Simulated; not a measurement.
PBE against PBE0 for Ge(OEt)4, multiplicity 1. Each level is taken at its own relaxed geometries (where no basis is named, def2-SVP; DFT functionals carry a dispersion term only where D3 is named).

The structure compared is the lowest at PBE0 among those that both levels reach and that pass the checks made (modes over 15 cm⁻¹, clear bonding, no singlet with degenerate open orbitals and, where defined, T1 under 0.022 for singlets or 0.03 for open shells and <S²> within 0.1 of the pure value). Its geometry at PBE0:

```xyz
33

C      0.2741     0.1173     3.6071
C     -0.5059     0.0040     2.3186
O      0.3610     0.2761     1.2305
Ge    -0.1148    -0.0666    -0.4285
O      1.3135     0.0968    -1.4339
C      2.5609    -0.4782    -1.0873
C      3.4074     0.4602    -0.2539
O     -1.3261     1.0088    -1.1029
C     -1.0205     2.3367    -1.4888
C     -1.0324     3.2902    -0.3116
O     -0.8143    -1.6762    -0.4068
C     -1.4871    -2.2106    -1.5335
C     -2.1646    -3.4992    -1.1313
H      0.7030     1.1251     3.7135
H      1.1002    -0.6094     3.6240
H     -0.3775    -0.0762     4.4729
H     -1.3475     0.7225     2.3195
H     -0.9414    -1.0063     2.2188
H      3.0714    -0.7139    -2.0367
H      2.4212    -1.4390    -0.5572
H      2.9138     0.6737     0.7059
H      3.5632     1.4114    -0.7854
H      4.3933     0.0137    -0.0496
H     -0.0449     2.3743    -2.0061
H     -1.7873     2.6315    -2.2246
H     -2.0081     3.2632     0.1970
H     -0.8444     4.3228    -0.6447
H     -0.2569     3.0209     0.4228
H     -2.2292    -1.4871    -1.9165
H     -0.7667    -2.3992    -2.3518
H     -2.6857    -3.9482    -1.9906
H     -2.9009    -3.3162    -0.3344
H     -1.4263    -4.2229    -0.7545
```
Charge 0, spin multiplicity 1.

```tsv
quantity	PBE	PBE0	PBE − PBE0
mean C–C bond (Å)	1.521	1.512	+0.009
mean C–H bond (Å)	1.111	1.102	+0.009
mean O–C bond (Å)	1.434	1.417	+0.017
mean O–Ge bond (Å)	1.783	1.756	+0.027
highest mode (cm⁻¹)	3077	3168	-91
harmonic zero-point energy (kcal/mol)	171.72	177.91	-6.19
```

The ab initio and DFT runs are restricted. Only some starts were tried; other isomers or loose complexes may lie lower. Modes are matched by rank, not by symmetry. 

PBE0 is itself an approximate functional, so these are differences between two approximations. Differences are taken before rounding.
Bonds are judged by distance (1.2 times the sum of covalent radii, 1.32 for bridging hydrogen, 1.5 where pieces are held stiffly; atoms across a flat four-ring of two O, N, S or halogen bridges, and doubly bridged s-block atoms, are not joined).
